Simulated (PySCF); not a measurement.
Someone meant to run DF-MP2/def2-SVP in PySCF on H5PSi, charge +1, doublet, geometry from GFN2-xTB (a state made from the parent by changing its charge; the spin is typed, not shown lowest).

The PySCF input:
```python
from pyscf import gto, scf, mp

mol = gto.Mole()
mol.atom = '''
    Si   -1.195028    0.136919    0.114051
    P     1.147028   -0.116950   -0.169152
    H    -1.666119   -0.899850   -0.798015
    H    -1.344761    1.528811   -0.296658
    H    -1.311112   -0.142737    1.545919
    H     1.785525   -1.337730   -0.004754
    H     2.061433    0.688891    0.494078
'''
mol.basis = 'def2-svp'
mol.charge = 1
mol.spin = 1
mol.verbose = 4
mol.build()

mf = scf.UHF(mol)
mf = mf.density_fit(auxbasis='def2-universal-jkfit')
mf.kernel()

pt = mp.MP2(mf, frozen=10)
pt.kernel()
print('E(MP2) = %.10f' % pt.e_corr)
```

Output, abridged:

```
PySCF version 2.14.0

[INPUT] verbose = 4
[INPUT] num. atoms = 7
[INPUT] num. electrons = 33
[INPUT] charge = 1
[INPUT] spin (= nelec alpha-beta = 2S) = 1
[INPUT] symmetry False subgroup None
[INPUT] Mole.unit = angstrom
[INPUT] Symbol           X                Y                Z      unit          X                Y                Z       unit  Magmom
[INPUT]  1 Si    -1.195028000000   0.136919000000   0.114051000000 AA   -2.258275631187   0.258739411249   0.215525154233 Bohr   0.0
[INPUT]  2 P      1.147028000000  -0.116950000000  -0.169152000000 AA    2.167568777208  -0.221003470268  -0.319650953422 Bohr   0.0
[INPUT]  3 H     -1.666119000000  -0.899850000000  -0.798015000000 AA   -3.148508600934  -1.700470053190  -1.508029793295 Bohr   0.0
[INPUT]  4 H     -1.344761000000   1.528811000000  -0.296658000000 AA   -2.541229992996   2.889034086222  -0.560602372661 Bohr   0.0
[INPUT]  5 H     -1.311112000000  -0.142737000000   1.545919000000 AA   -2.477642598631  -0.269733837842   2.921363520761 Bohr   0.0
[INPUT]  6 H      1.785525000000  -1.337730000000  -0.004754000000 AA    3.374153238564  -2.527943328614  -0.008983757996 Bohr   0.0
[INPUT]  7 H      2.061433000000   0.688891000000   0.494078000000 AA    3.895543794141   1.301815319678   0.933672104173 Bohr   0.0

nuclear repulsion = 87.6332052013312
number of shells = 31
number of NR pGTOs = 107
number of NR cGTOs = 61
basis = def2-svp
ecp = {}

******** <class 'pyscf.df.df_jk.DFUHF'> ********
method = DFUHF
initial guess = minao
damping factor = 0
level_shift factor = 0
DIIS = <class 'pyscf.scf.diis.CDIIS'>
diis_start_cycle = 1
diis_space = 8
diis_damp = 0
SCF conv_tol = 1e-09
SCF conv_tol_grad = None
SCF max_cycles = 50
direct_scf = False
number electrons alpha = 17  beta = 16
Set gradient conv threshold to 3.16228e-05
******** <class 'pyscf.df.df.DF'> ********
auxbasis = def2-universal-jkfit
init E= -632.00039799207

cycle= 1 E= -632.019229343902  delta_E= -0.0188  |g|= 0.25  |ddm|= 1.55
cycle= 2 E= -632.080119542712  delta_E= -0.0609  |g|= 0.0638  |ddm|= 0.43
cycle= 3 E= -632.084585691343  delta_E= -0.00447  |g|= 0.0215  |ddm|= 0.109
cycle= 4 E= -632.085331865824  delta_E= -0.000746  |g|= 0.00671  |ddm|= 0.0405
cycle= 5 E= -632.085439709483  delta_E= -0.000108  |g|= 0.00315  |ddm|= 0.0164
cycle= 6 E= -632.085471533108  delta_E= -3.18e-05  |g|= 0.00125  |ddm|= 0.0108
cycle= 7 E= -632.085477323101  delta_E= -5.79e-06  |g|= 0.000384  |ddm|= 0.00535
cycle= 8 E= -632.085477834819  delta_E= -5.12e-07  |g|= 0.000116  |ddm|= 0.00164
cycle= 9 E= -632.085477876807  delta_E= -4.2e-08  |g|= 4.09e-05  |ddm|= 0.000401
cycle= 10 E= -632.085477882382  delta_E= -5.58e-09  |g|= 1.4e-05  |ddm|= 0.00014
cycle= 11 E= -632.08547788303  delta_E= -6.47e-10  |g|= 5.97e-06  |ddm|= 4.71e-05
Extra cycle  E= -632.085477883105  delta_E= -7.51e-11  |g|= 3.97e-06  |ddm|= 1.05e-05
converged SCF energy = -632.085477883105  <S^2> = 0.76073576  2S+1 = 2.0107071

******** <class 'pyscf.mp.dfump2.DFUMP2'> ********
nocc = (np.int64(7), np.int64(6)), nmo = (51, 51)
frozen orbitals 10
E(DFUMP2) = -632.284970436368  E_corr = -0.199492553262733
E(SCS-DFUMP2) = -632.298336083429  E_corr = -0.212858200324167
E_corr(same-spin) = -0.0306148426051307
E_corr(oppo-spin) = -0.168877710657603
E(MP2) = -0.1994925533
```

### Question
Find the mistake and give the fix.

### Answer
pt.e_corr was printed as the total energy. The run ends without an error and prints the correlation energy, -0.19949 Eh, under the name of the total, which is -632.28497 Eh. Mend: pt.e_tot.
```diff
 pt.kernel()
-print('E(MP2) = %.10f' % pt.e_corr)
+print('E(MP2) = %.10f' % pt.e_tot)
```
